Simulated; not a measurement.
U4+, 88 electrons, occupied as [Rn] 5f2 (the NIST ground configuration). All-electron calculation, Dirac Kohn-Sham, PBE, spin-unpolarised, spherical densities, point nucleus; open shells are shared between the two j in proportion to 2j + 1. Program: a radial shooting solver on a logarithmic mesh with Libxc functionals.

Radial electron density D(r) = 4 pi r^2 rho(r):

r (bohr)  D(r) (e/bohr)
0.001168          28.44
0.00136           34.37
0.001571          40.91
0.001828          48.84
0.002129          57.85
0.002478          67.91
0.002885          78.88
0.003358          90.52
0.00391           102.4
0.004551          114.0
0.005299          124.7
0.006168          133.5
0.007181          139.7
0.00836           142.6
0.009655          142.2
0.01124           138.7
0.01308           133.2
0.01523           127.8
0.01773           125.0
0.02064           127.2
0.02403           135.7
0.02798           149.4
0.03257           164.5
0.03792           175.6
0.04414           177.7
0.05139           169.3
0.05983           155.3
0.06909           145.1
0.08043           145.5
0.09364           157.6
0.109             170.7
0.1269            170.3
0.1477            150.6
0.172             122.9
0.2002            106.8
0.2331            110.7
0.2714            122.4
0.3159            121.5
0.3678            100.7
0.4281            71.69
0.4944            51.30
0.5756            41.95
0.6701            38.51
0.7801            33.42
0.9082            25.67
1.057             18.44
1.231             13.71
1.433             10.76
1.668             8.120
1.942             5.334
2.261             2.876
2.632             1.235
3.039            0.4412
3.538            0.1133
4.119           0.02101
4.795          0.002706
5.583         0.0002344

D(r) has 4 maxima, at r = 0.00877, 0.0421, 0.117, 0.292 bohr, and minima at 0.0180, 0.0742, 0.208 bohr, inside which lie 2.07, 10.90, 30.13 electrons.

The calculation behind this took 0.33 s on one thread (processor not recorded).
